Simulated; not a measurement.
Geometry optimisation, DFT PBE, scalar-relativistic, plane waves, PAW.

The input (input.yaml):

```yaml
crystal:
  lattice:
    - [7.67918, 0.0, 0.0]
    - [0.0, 7.67918, 0.0]
    - [0.0, 0.0, 17.2555]
  atoms:
    - { symbol: H, position: [0.409392, 0.0, 0.0579525] }
    - { symbol: H, position: [0.090608, 0.0, 0.0579525] }
    - { symbol: H, position: [0.909392, 0.0, 0.0579525] }
    - { symbol: H, position: [0.590608, 0.0, 0.0579525] }
    - { symbol: H, position: [0.409392, 0.5, 0.0579525] }
    - { symbol: H, position: [0.090608, 0.5, 0.0579525] }
    - { symbol: H, position: [0.909392, 0.5, 0.0579525] }
    - { symbol: H, position: [0.590608, 0.5, 0.0579525] }
    - { symbol: Si, position: [0.25, 0.0, 0.1081105] }
    - { symbol: Si, position: [0.75, 0.0, 0.1081105] }
    - { symbol: Si, position: [0.25, 0.5, 0.1081105] }
    - { symbol: Si, position: [0.75, 0.5, 0.1081105] }
    - { symbol: Si, position: [0.25, 0.25, 0.186781] }
    - { symbol: Si, position: [0.75, 0.25, 0.186781] }
    - { symbol: Si, position: [0.25, 0.75, 0.186781] }
    - { symbol: Si, position: [0.75, 0.75, 0.186781] }
    - { symbol: Si, position: [0.0, 0.25, 0.2654516] }
    - { symbol: Si, position: [0.5, 0.25, 0.2654516] }
    - { symbol: Si, position: [0.0, 0.75, 0.2654516] }
    - { symbol: Si, position: [0.5, 0.75, 0.2654516] }
    - { symbol: Si, position: [0.0, 0.0, 0.3441222] }
    - { symbol: Si, position: [0.5, 0.0, 0.3441222] }
    - { symbol: Si, position: [0.0, 0.5, 0.3441222] }
    - { symbol: Si, position: [0.5, 0.5, 0.3441222] }
    - { symbol: Si, position: [0.25, 0.0969069, 0.4204746] }
    - { symbol: Si, position: [0.75, 0.0969069, 0.4204746] }
    - { symbol: Si, position: [0.25, 0.4030931, 0.3996117] }
    - { symbol: Si, position: [0.75, 0.4030931, 0.3996117] }
    - { symbol: Cu, position: [-0.0046277, 0.3882948, 0.4946539], spin: 1.0 }
magnetization:
  spin_polarized: true
basis:
  ecutwfc: 420.0
kpoints:
  mp_grid: { grid: [2, 2, 1] }
hamiltonian:
  xc: pbe
  pseudopotentials: { kind: paw, paw: { folder: soft_1 } }
scf:
  occupations: { method: gaussian, width: 0.02 }
  lower_state_search: "off"
relax:
  f_tol: 0.03
  max_steps: 60
  adjacent_minimum: "off"
  constraints: [{ sites: [0, 1, 2, 3, 4, 5, 6, 7, 8, 9, 10, 11] }]
output:
  write_density: true
  write_potential: true
  elf: true
  volumetric_format: npy
```

Launched with:

```bash
$ dft run input.yaml --threads 4 --pin off --max-ram 10240MiB --backend cpu --events-out ev --progress --plain --runs-dir out
```

Task: Where does it end, and by what steps?

Result: The run converged. Limits of this set-up: coarse k mesh, thin slab, slab without dipole correction. After 8 steps the energy has fallen by 1.374 eV; Cu29 moved furthest, 0.69 Å.

```csv
step,energy less start (eV),largest force component (eV/Å),accepted
0,0.0000,1.161,yes
1,-0.6651,0.712,yes
2,-0.7904,0.294,yes
3,-0.9075,0.347,yes
4,-1.0947,0.429,yes
5,-1.2648,0.474,yes
6,-1.3640,0.162,yes
7,-1.3625,0.174,no
8,-1.3739,0.017,yes
```

```xyz
29
Lattice="7.6792 0.0000 0.0000 0.0000 7.6792 0.0000 0.0000 0.0000 17.2555" Properties=species:S:1:pos:R:3
H 3.144 0.000 1.000
H 0.696 0.000 1.000
H 6.983 0.000 1.000
H 4.535 0.000 1.000
H 3.144 3.840 1.000
H 0.696 3.840 1.000
H 6.983 3.840 1.000
H 4.535 3.840 1.000
Si 1.920 0.000 1.866
Si 5.759 0.000 1.866
Si 1.920 3.840 1.866
Si 5.759 3.840 1.866
Si 1.940 1.918 3.173
Si 5.741 1.918 3.173
Si 1.922 5.758 3.272
Si 5.757 5.759 3.271
Si 0.000 1.909 4.462
Si 3.841 1.977 4.547
Si 0.000 5.705 4.669
Si 3.840 5.730 4.693
Si 0.003 0.032 5.947
Si 3.837 0.048 5.973
Si -0.001 3.701 5.913
Si 3.840 3.784 6.061
Si 1.913 0.935 6.890
Si 5.767 0.942 6.866
Si 1.914 3.256 7.307
Si 5.765 3.256 7.310
Cu 0.001 3.668 8.434
```

Whether the end is a true minimum wasn't checked by a vibrational analysis.

Run time: 5.1 min on 4 threads of Arm Neoverse V1, with other jobs on the host, peak memory 2.2 GiB.
